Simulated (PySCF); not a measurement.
Nuclear quadrupole coupling in In(NHMe2)Cl3

In(NHMe2)Cl3, C2H7Cl3InN.
Geometry (PBE0-D3(BJ)/def2-SVP, Å), atoms numbered from 1 in this order:
```
atom  x, y, z in Å
In1    0.3099    0.3777   -1.8730
N2     0.1612    0.3045    0.4035
C3     0.8804   -0.8697    0.9068
C4    -1.2494    0.3466    0.8025
H5     0.6258    1.1515    0.7356
H6     1.9280   -0.8180    0.5800
H7     0.4255   -1.7723    0.4738
H8     0.8343   -0.9318    2.0063
H9    -1.3599    0.3226    1.8989
H10   -1.7099    1.2598    0.4011
H11   -1.7647   -0.5214    0.3670
Cl12   2.6471    0.3480   -2.1318
Cl13  -0.8681    2.3722   -2.2571
Cl14  -0.8795   -1.6136   -2.2704
```

Field gradients from the PBE0/pcSseg-1 (def2-TZVP on In) density (PySCF, non-relativistic but for the core potentials past Kr), principal values in atomic units, ordered |Vxx| ≤ |Vyy| ≤ |Vzz|:

```json
{"atom": "N2", "Vxx": "0.3026", "Vyy": "0.4004", "Vzz": "-0.7030"}
{"atom": "Cl12", "Vxx": "-0.9756", "Vyy": "-1.1366", "Vzz": "2.1122"}
{"atom": "Cl13", "Vxx": "-0.9577", "Vyy": "-1.1251", "Vzz": "2.0828"}
{"atom": "Cl14", "Vxx": "-0.9389", "Vyy": "-1.1068", "Vzz": "2.0457"}
```

Q: Find the asymmetry η = (Vxx − Vyy)/Vzz and the couplings χ = eQV/h (234.96 MHz × Q in barn × V in au), with Q(14N) = 0.02044 b, Q(35Cl) = −0.0817 b.

A: 
```tsv
atom	environment	nucleus	η	χzz (MHz)	χxx (MHz)	χyy (MHz)
N2	nitrogen bonded to 2 C, In and H	14N	0.14	-3.376	1.453	1.923
Cl12	chlorine bonded to In	35Cl	0.08	-40.55	18.73	21.82
Cl13	chlorine bonded to In	35Cl	0.08	-39.98	18.39	21.60
Cl14	chlorine bonded to In	35Cl	0.08	-39.27	18.02	21.25
```

The tensor is traceless: Vxx + Vyy + Vzz = 0.

Q: What is Vzz at Cl13 in SI units (1 au = 9.71736 × 10²¹ V/m²)?

A: 2.0828 au = 20.239 × 10²¹ V/m².

Were the hydrogens deuterons (Q(2H) = 0.00286 b), χzz would run from 187 kHz (H7 and H11) to 244 kHz (H5).

Geometry: PBE0-D3(BJ)/def2-SVP; no solvent, vibrations or thermal averaging. Atoms past krypton carry effective core potentials; spin–orbit coupling is left out. These gradients aren't converged with respect to the basis.

Timing: the PBE0/pcSseg-1 In:def2-TZVP NMR shielding run behind this (14 atoms in its input) took 44 s of wall time on one thread of Arm Neoverse V1, with a peak memory of 1.1 GiB. The host was shared with other jobs, which can slow a run.
